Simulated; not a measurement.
Program: an electronic-structure code.

The input (input.yaml):

```yaml
crystal:
  periodic: [false, false, false]
  atoms:
    - { symbol: W, position_ang: [0.374691, -0.248815, -0.107946] }
    - { symbol: H, position_ang: [-0.071166, 0.092452, 1.470972] }
    - { symbol: F, position_ang: [2.082532, 0.21432, 0.519441] }
    - { symbol: H, position_ang: [0.008883, 1.341925, 0.27019] }
    - { symbol: H, position_ang: [-1.230437, 0.132948, 0.182055] }
    - { symbol: F, position_ang: [-0.201236, -1.981855, 0.327358] }
    - { symbol: F, position_ang: [-0.023767, 0.319024, -1.85247] }
basis:
  gaussian: { orbitals: def2-SVP }
hamiltonian:
  xc: b3lyp
  dispersion: d4
neb:
  order_check: false
  images: 5
  f_tol: 0.05
  max_iterations: 8
  initial_path: linear
  final_atoms:
    - { symbol: W, position: [-0.32799549, -0.21671572, -0.26438687] }
    - { symbol: H, position: [2.02196263, 0.49579424, 1.37359316] }
    - { symbol: F, position: [2.00416793, -0.16585897, 0.71761206] }
    - { symbol: H, position: [-0.95411776, 1.01293338, 0.70155121] }
    - { symbol: H, position: [-1.85950068, -0.30365364, -0.96024949] }
    - { symbol: F, position: [-0.45792928, -1.68095033, 0.840164] }
    - { symbol: F, position: [0.51291265, 0.72845004, -1.59868407] }
```

Command:

```bash
$ dft run input.yaml --threads 1 --pin off --max-ram 2048MiB --backend cpu --events-out ev --progress --plain --runs-dir out
```

Task: What does the program answer?

Result: The program refused the input.

```
Error: 7 input errors — fix all and re-run
  1. invalid value for `neb.final_atoms`: atom 0 takes position alone, and under basis.gaussian position_ang alone
  2. invalid value for `neb.final_atoms`: atom 1 takes position alone, and under basis.gaussian position_ang alone
  3. invalid value for `neb.final_atoms`: atom 2 takes position alone, and under basis.gaussian position_ang alone
  4. invalid value for `neb.final_atoms`: atom 3 takes position alone, and under basis.gaussian position_ang alone
  5. invalid value for `neb.final_atoms`: atom 4 takes position alone, and under basis.gaussian position_ang alone
  6. invalid value for `neb.final_atoms`: atom 5 takes position alone, and under basis.gaussian position_ang alone
  7. invalid value for `neb.final_atoms`: atom 6 takes position alone, and under basis.gaussian position_ang alone
```

The B3LYP-D4/def2-SVP path search behind this (7 atoms in its input) lasted 0.03 s of wall time on one thread of Arm Neoverse V1. The host was shared, and the program was a development build.
